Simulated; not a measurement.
Os5+, configuration [Kr] 4d10 4f14 5s1 5p6 5d3 5f1 (not the ground configuration). Calculated with a radial shooting solver on a logarithmic mesh with Libxc functionals: scalar-relativistic Kohn-Sham, PBE, spin-unpolarised, spherical densities, finite nucleus; Fermi nuclear charge, rms radius 5.4126 fm.

Unscreened Slater integrals over Kohn-Sham orbitals (hartree). Empty in this configuration: 6s.

integral,value
"F0(5f,5f)",0.35635
"F2(5f,5f)",0.18756
"F4(5f,5f)",0.12377
"F6(5f,5f)",0.091074
"F0(5f,5d)",0.43096
"F2(5f,5d)",0.17721
"F4(5f,5d)",0.10481
"G1(5f,5d)",0.17690
"G3(5f,5d)",0.10852
"G5(5f,5d)",0.076941
"F0(5f,5p)",0.44644
"F2(5f,5p)",0.14287
"G2(5f,5p)",0.075709
"G4(5f,5p)",0.051555
"F0(5f,4f)",0.47136
"F2(5f,4f)",0.063827
"F4(5f,4f)",0.024993
"F6(5f,4f)",0.015254
"G0(5f,4f)",0.020341
"G2(5f,4f)",0.021694
"G4(5f,4f)",0.015971
"G6(5f,4f)",0.012153
"F0(5f,6s)",0.38253
"G3(5f,6s)",0.15104
"F0(5d,5d)",0.63156
"F2(5d,5d)",0.33724
"F4(5d,5d)",0.22722
"F0(5d,5p)",0.69939
"F2(5d,5p)",0.35846
"G1(5d,5p)",0.43525
"G3(5d,5p)",0.27253
"F0(5d,4f)",0.79991
"F2(5d,4f)",0.20542
"F4(5d,4f)",0.099335
"G1(5d,4f)",0.072966
"G3(5d,4f)",0.068101
"G5(5d,4f)",0.054342
"F0(5d,6s)",0.47902
"G2(5d,6s)",0.10887
"F0(5p,5p)",0.80312
"F2(5p,5p)",0.43616
"F0(5p,4f)",0.98031
"F2(5p,4f)",0.31539
"G2(5p,4f)",0.12835
"G4(5p,4f)",0.10700
"F0(5p,6s)",0.50209
"G1(5p,6s)",0.047611
"F0(4f,4f)",1.6666
"F2(4f,4f)",0.81856
"F4(4f,4f)",0.51916
"F6(4f,4f)",0.37513
"F0(4f,6s)",0.54381
"G3(4f,6s)",0.022353
"F0(6s,6s)",0.41602

Derived for the open shells (J is the average intra-shell exchange parameter used in DFT+U). 5d: Racah B = F2/49 - 5 F4/441 = 0.004306 hartree, C = 35 F4/441 = 0.01803 hartree, C/B = 4.19, F4/F2 = 0.674, J = (F2 + F4)/14 = 0.04032 hartree. 5f: F4/F2 = 0.660, F6/F2 = 0.486, J = (286 F2 + 195 F4 + 250 F6)/6435 = 0.01562 hartree.

Timing: the run behind this needed 0.17 s of wall time on one thread (processor not recorded).
